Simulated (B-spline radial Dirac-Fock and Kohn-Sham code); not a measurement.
## Electron momentum distribution of Cf⁶⁷⁺: Compton profiles

System: Cf⁶⁷⁺, configuration [Ar] 3d10 4s2 4p1.

The computed values come from a B-spline atomic structure program: the impulse approximation on relativistic Hartree-Fock (Dirac-Fock) wave functions, averaged over the configuration. pz is in atomic units of momentum; subshell profiles are per electron, for a selection of subshells; open shells are spread over both j values by their weights.

| pz | J total | J 2s1/2 | J 3s1/2 | J 3d3/2 | J 4p3/2 |
| --- | --- | --- | --- | --- | --- |
| 0 | 0.8904 | 0.0241 | 0.0514 | 0.0217 | 0.0591 |
| 0.5 | 0.8881 | 0.0241 | 0.0512 | 0.0217 | 0.0591 |
| 0.6 | 0.8871 | 0.0241 | 0.0511 | 0.0217 | 0.0591 |
| 0.8 | 0.8846 | 0.0241 | 0.0510 | 0.0217 | 0.0591 |
| 1 | 0.8813 | 0.0241 | 0.0507 | 0.0217 | 0.0591 |
| 1.2 | 0.8774 | 0.0240 | 0.0504 | 0.0217 | 0.0590 |
| 1.4 | 0.8729 | 0.0240 | 0.0501 | 0.0217 | 0.0590 |
| 1.6 | 0.8678 | 0.0240 | 0.0497 | 0.0217 | 0.0589 |
| 1.8 | 0.8621 | 0.0239 | 0.0493 | 0.0217 | 0.0587 |
| 2 | 0.8559 | 0.0239 | 0.0488 | 0.0217 | 0.0585 |
| 2.5 | 0.8382 | 0.0238 | 0.0474 | 0.0217 | 0.0578 |
| 3 | 0.8182 | 0.0236 | 0.0457 | 0.0217 | 0.0565 |
| 4 | 0.7740 | 0.0232 | 0.0418 | 0.0217 | 0.0521 |
| 5 | 0.7286 | 0.0227 | 0.0372 | 0.0216 | 0.0453 |
| 7 | 0.6469 | 0.0214 | 0.0275 | 0.0215 | 0.0280 |
| 10 | 0.5501 | 0.0189 | 0.0149 | 0.0208 | 0.0101 |
| 15 | 0.3961 | 0.0141 | 0.00532 | 0.0175 | 0.00658 |
| 20 | 0.2642 | 0.00948 | 0.00415 | 0.0123 | 0.00385 |
| 30 | 0.1229 | 0.00339 | 0.00291 | 0.00424 | 0.000574 |
| 40 | 0.06308 | 0.00113 | 0.000978 | 0.00125 | 0.000496 |
| 60 | 0.02179 | 0.000568 | 0.000139 | 0.000124 | 0.000191 |
| 100 | 0.005536 | 0.000378 | 9.85e-05 | 3.59e-06 | 1.62e-05 |

J(0) = 0.8904. The 4s1/2 subshell gives the largest part, 19 %.

Mean momentum ⟨p⟩ by subshell (a.u.): 1s1/2 127, 2s1/2 45.0, 2p1/2 57.9, 2p3/2 44.7, 3s1/2 22.6, 3p1/2 26.7, 3p3/2 22.9, 3d3/2 27.3, 3d5/2 26.2, 4s1/2 14.1, 4p1/2 15.8, 4p3/2 14.4.
